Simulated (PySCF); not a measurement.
Numbering as in the mapped SMILES `[F:1][C@@H:2]1[CH2:3][C@H:4]([F:5])[Si@@H:6]1[Cl:7]`. Each H is labelled by its parent atom. Ha(C3) is cis to F1 on the ring; Hb(C3) is trans to F1 on the ring.

Relativity neglected, isolated molecule, one conformer, rapidly exchanging positions averaged. Shielding tensors at PBE0/pcSseg-1 (GIAO); coordinates at the GFN2-xTB level; PySCF 2.14.

Referencing at the same level of theory: 13C and 1H and 29Si vs TMS; CFCl3 for 19F; HCl for 35Cl.

```json
{"atoms": "H(C2)/H(C4)", "nucleus": "1H", "count": "2", "Hirshfeld charge": "0.04", "δ (ppm)": "?"}
{"atoms": "C2/C4", "nucleus": "13C", "count": "2", "Hirshfeld charge": "-0.03", "δ (ppm)": "90.1"}
{"atoms": "C3", "nucleus": "13C", "count": "1", "Hirshfeld charge": "-0.09", "δ (ppm)": "46.0"}
{"atoms": "F1/F5", "nucleus": "19F", "count": "2", "Hirshfeld charge": "-0.13", "δ (ppm)": "?"}
{"atoms": "H(Si6)", "nucleus": "1H", "count": "1", "Hirshfeld charge": "-0.07", "δ (ppm)": "5.58"}
{"atoms": "Si6", "nucleus": "29Si", "count": "1", "Hirshfeld charge": "0.36", "δ (ppm)": "9.4"}
{"atoms": "Cl7", "nucleus": "35Cl", "count": "1", "Hirshfeld charge": "-0.07", "δ (ppm)": "-60"}
{"atoms": "Hb(C3)", "nucleus": "1H", "count": "1", "Hirshfeld charge": "0.05", "δ (ppm)": "?"}
{"atoms": "Ha(C3)", "nucleus": "1H", "count": "1", "Hirshfeld charge": "0.05", "δ (ppm)": "3.01"}
```

Estimate the values marked ?.

Answers


- H(C2)/H(C4): 5.00 ppm, hydrogen on an sp3 CH bonded to F and Si; its carbon carries F, hence the downfield position
- Hb(C3): 3.51 ppm, hydrogen on an sp3 CH2 in a ring
- F1/F5: -231.9 ppm, fluorine on an sp3 carbon

Shifts are as computed. Against solution values, carbons near 30 ppm lie about +3 ppm off and those near 130 ppm about +5 ppm. Of 1211 compounds with measured shifts, 218 miss one by over three times the rms of a fit or turn the order of signals round; such compounds aren't used in these exercises. Unscaled 19F shifts against computed CFCl3 carry errors that often reach 10 to 50 ppm.

Cost: the PBE0/pcSseg-1 NMR shielding run behind this (12 atoms in its input) needed 24 s of wall time on one thread of Arm Neoverse V2, with a peak memory of 0.73 GiB. The host was shared with other jobs.
